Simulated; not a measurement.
A set of 12 reactions (substitution), with CCSD(T)/CBS values in kJ/mol:

| reaction | ΔE |
| --- | --- |
| `CC(C)O[SiH]` + `CC(C)[O][Ti]([OH])([OH])[OH]` → `CC(C)[O][Ti]([OH])([OH])[O]C(C)C` + `O[SiH]` | -11.5 |
| `C[O][InH][Cl]` + `N[SiH](S)Cl` → `CN[SiH](S)Cl` + `[OH][InH][Cl]` | -23.9 |
| `[Li][c]1ccccc1` + CH₃SH → `CSc1ccccc1` + `[LiH]` | 21.1 |
| `C[O][GaH][O]C` + `[NH]=[Mo](=[NH])([NH2])[OH]` → `C[O][Mo](=[NH])(=[NH])[NH2]` + `C[O][GaH][OH]` | -12.6 |
| `C[CH2][Ge][NH2]` + `N=C=CO` → `CCN=C=CO` + `[NH2][GeH]` | 36.5 |
| `C=C[Si](C)(F)Cl` + `[CH3][Zn][NH2]` → `C=C[NH][Zn][CH3]` + `C[SiH](F)Cl` | 43.0 |
| `NB(O)CF` + `CNBO` → `CNBOCF` + `NBO` | 47.8 |
| `N#C[Si](F)(F)Cl` + `[OH][GaH2]` → `N#C[O][GaH2]` + `F[SiH](F)Cl` | 80.3 |
| `BOC(C)F` + HCl → `CC(F)Cl` + `BO` | 5.8 |
| `[CH3][GeH2][CH]=[Se]` + `[O]=[V]([OH])([OH])[OH]` → `C[O][V](=[O])([OH])[OH]` + `[GeH3][CH]=[Se]` | 87.3 |
| `[CH3][AlH][CH2]S` + `O=CO` → `O=COCS` + `[CH3][AlH2]` | 103.8 |
| `CC(C)C` + `[OH][InH][F]` → `CC(C)[O][InH][F]` + CH₄ | 25.2 |

Calculated with an electronic-structure code (gas phase, PBE0-D4/def2-TZVP geometries, no zero-point term in ΔE). CCSD(T)/CBS adds triple-zeta CCSD(T) − MP2 to the extrapolated MP2 energy (def2 sets, frozen cores). This one scheme is used for every species. DFT in def2-TZVPP. B3LYP here is the variant with VWN-RPA as its local correlation; programs differ in this. def2 core potentials past Kr. For Ga, Ge, In, Li, Mo, Se, Ti, V outer-core shells are correlated without core-valence functions, which leaves a few kJ/mol of doubt a bond. Scalar relativity is left out up to krypton. One conformer a species, not always the lowest. Close contacts that the SMILES don't draw, and that count in the energies: S···Al 2.50 Å in `[CH3][AlH][CH2]S`.

(1) Give the mean, mean absolute and largest difference (level minus CCSD(T)/CBS, kJ/mol) for: PBE-D4, r2SCAN-D4, ωB97M-V, B2PLYP, PBE, r2SCAN, PBE0, B3LYP, HF/def2-TZVPP, CCSD/def2-TZVPP, CCSD(T)/def2-TZVPP, MP2/def2-QZVPP, SCS-MP2/def2-QZVPP, CCSD/CBS(def2). (Best estimate.)

The largest T1 diagnostic in the set is 0.032, for `[O]=[V]([OH])([OH])[OH]` (customary mark 0.02).

CCSD(T)/CBS is a level of theory with its own doubt, and the functionals carry their triple-zeta basis error, so these figures describe this set and don't rank the functionals.

Answers

(1) Computed: 
```json
{"level": "PBE-D4", "mean": "-5.5", "mean absolute": "7.1", "largest": "-23.1"}
{"level": "r2SCAN-D4", "mean": "-4.1", "mean absolute": "6.3", "largest": "-18.2"}
{"level": "ωB97M-V", "mean": "-1.8", "mean absolute": "3.1", "largest": "-10.0"}
{"level": "B2PLYP", "mean": "-3.2", "mean absolute": "4.8", "largest": "-12.3"}
{"level": "PBE", "mean": "-4.7", "mean absolute": "7.3", "largest": "-24.9"}
{"level": "r2SCAN", "mean": "-3.7", "mean absolute": "6.4", "largest": "-18.7"}
{"level": "PBE0", "mean": "-3.3", "mean absolute": "6.3", "largest": "-24.3"}
{"level": "B3LYP", "mean": "-4.6", "mean absolute": "8.1", "largest": "-21.9"}
{"level": "HF/def2-TZVPP", "mean": "-5.3", "mean absolute": "12.2", "largest": "-26.2"}
{"level": "CCSD/def2-TZVPP", "mean": "-0.4", "mean absolute": "3.2", "largest": "5.8"}
{"level": "CCSD(T)/def2-TZVPP", "mean": "-1.1", "mean absolute": "2.1", "largest": "4.1"}
{"level": "MP2/def2-QZVPP", "mean": "0.3", "mean absolute": "2.7", "largest": "6.0"}
{"level": "SCS-MP2/def2-QZVPP", "mean": "-1.1", "mean absolute": "2.2", "largest": "-4.6"}
{"level": "CCSD/CBS(def2)", "mean": "0.7", "mean absolute": "1.6", "largest": "3.4"}
```

Wall times of runs on species here (2 to 27 atoms): PBE-D4/def2-TZVPP single point (48 runs), 0.2 to 10 s each on 2 to 10 threads, plus one NVIDIA H100 GPU for 7 of the runs; r2SCAN-D4/def2-TZVPP single point (48 runs), 0.4 to 12 s each on 2 to 10 threads, plus one NVIDIA H100 GPU for 7 of the runs; wB97M-V/def2-TZVPP single point (48 runs), 0.61 to 18 s each on 2 to 10 threads, plus one NVIDIA H100 GPU for 7 of the runs; CCSD(T)/def2-QZVPP single point (14 runs), 0.46 s to 8 min each on 2 to 4 threads, plus one NVIDIA H100 GPU for 5 of the runs; PBE0-D4/def2-TZVP relaxation (48 runs), 0.46 s to 2.5 min each on 2 to 10 threads, plus one NVIDIA H100 GPU for 8 of the runs; PBE0-D4/def2-TZVP vibrational analysis (35 runs), 1.3 s to 3.6 min each on 2 to 4 threads, plus one NVIDIA H100 GPU for 2 of the runs. They ran on various AMD EPYC, Arm Neoverse and Intel Xeon processors (where recorded). Some hosts and some GPUs were shared with other jobs. The program was a development build.
